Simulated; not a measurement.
Reactions of AsH₃O₂, SMILES `O[AsH]O`.

Isolated molecules relaxed with PBE0-D4/def2-TZVP; ΔE leaves out vibrations. CCSD(T)/CBS is the MP2 limit (def2-TZVPP, def2-QZVPP) plus CCSD(T) − MP2 in def2-TZVPP, frozen cores. This one scheme is used for every species, atoms too. Functionals use def2-TZVPP. No spin–orbit coupling; open shells (•) take unrestricted orbitals. Spin–orbit coupling would lower the free atoms: a little for O. For As, Ge outer-core shells are correlated without core-valence functions, so the limit isn't a true one: a few kJ/mol of doubt a bond, and 10 to 20 or more in all where bonds break to atoms. Scalar relativity is left out up to krypton. One conformer a species, not always the lowest.

```tsv
reaction	B2PLYP (kcal/mol)	CCSD/CBS(def2) (kcal/mol)	r2SCAN-D4 (kcal/mol)	ωB97X-V (kcal/mol)
`O[AsH]O` + NH₃ → `N[AsH]O` + H₂O	3.1	1.9	3.4	2.9
`O[AsH]O` + GeH₄ → `O[AsH][GeH3]` + H₂O	-3.3	-5.5	-4.0	-3.0
`O[AsH]O` + SiH₄ → `O[AsH][SiH3]` + H₂O	-0.2	-3.0	-1.7	-0.7
`O[AsH]O` → As• + 3 H• + 2 O•	445.2	442.6	450.4	454.4
`O[AsH]O` + H₂ → `O[AsH2]` + H₂O	-1.2	-3.5	-0.1	-1.1
`O[AsH]O` + CH₃NH₂ → `CN[AsH]O` + H₂O	1.2	-0.6	1.0	0.8
`O[AsH]O` + `C[SiH3]` → `C[SiH2][AsH]O` + H₂O	-1.2	-4.1	-2.8	-1.9
```

(1) Give the CCSD(T)/CBS values in the same order. (Estimate.)

Largest T1 diagnostic: 0.013, for `O[AsH]O`.

Results:

(1) Computed: 2.0, -5.3, -2.9, 452.9, -2.2, -0.9, -4.2 kcal/mol.

Wall times of runs on species here (2 to 11 atoms): PBE0-D4/def2-TZVPP single point (14 runs), 0.05 to 4.1 s each; PBE0-D4/def2-TZVP vibrational analysis (12 runs), 0.15 s to 1.9 min each. They ran on 2 to 4 threads of various AMD EPYC and Arm Neoverse processors (where recorded). Some hosts were shared with other jobs. The program was a development build.
